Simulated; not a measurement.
A made-up structure of CH$_{3}$OSSi (charge +1), closed shell:

```xyz
7
angstrom
C -0.3688 0.3098 -0.5185
Si -1.1037 1.3371 0.6713
O 0.6516 -0.8504 -0.7008
S 1.7177 -1.8659 0.1369
H -0.7533 2.7086 0.5599
H -2.4958 1.1225 0.8517
H 2.1136 -2.4965 -0.9848
```

It is relaxed with PBE-D4/def2-SVP and then PBE0-D4/def2-TZVP. Atoms count as bonded within 1.22 times the sum of their covalent radii (H–H: 0.88 Å). The end point is not checked to be a true minimum.

Question: Does its bonding change? (Judge from chemistry; the calculation decides.)

Answer: By the calculation: No: no bond forms or breaks.

Where it ends: The first stage lowers the energy by 2.49 eV in 10 steps. It ends as CH₃OSSi ([SiH2][C][O][SH]), total charge +1:
```json
{"atom": "C1", "x (Å)": "-0.1564", "y (Å)": "0.1380", "z (Å)": "-0.1841"}
{"atom": "Si2", "x (Å)": "-1.1717", "y (Å)": "1.3671", "z (Å)": "0.4344"}
{"atom": "O3", "x (Å)": "0.5183", "y (Å)": "-0.7030", "z (Å)": "-0.7260"}
{"atom": "S4", "x (Å)": "1.6464", "y (Å)": "-1.7809", "z (Å)": "0.1503"}
{"atom": "H5", "x (Å)": "-0.5528", "y (Å)": "2.6947", "z (Å)": "0.5139"}
{"atom": "H6", "x (Å)": "-2.5069", "y (Å)": "0.9158", "z (Å)": "0.8416"}
{"atom": "H7", "x (Å)": "1.9844", "y (Å)": "-2.3665", "z (Å)": "-1.0144"}
```

Labels in which every atom is bracketed show which atoms are joined, not bond orders.

For scale, one of the runs: PBE0-D4/def2-TZVP relaxation, 154 basis functions, launched by `dft run in.yaml --threads 2 --pin off --events-out ev --progress --plain --max-ram 4352MiB`. The run took about 45 s on 2 CPU threads of an Arm Neoverse V1 (shared host).
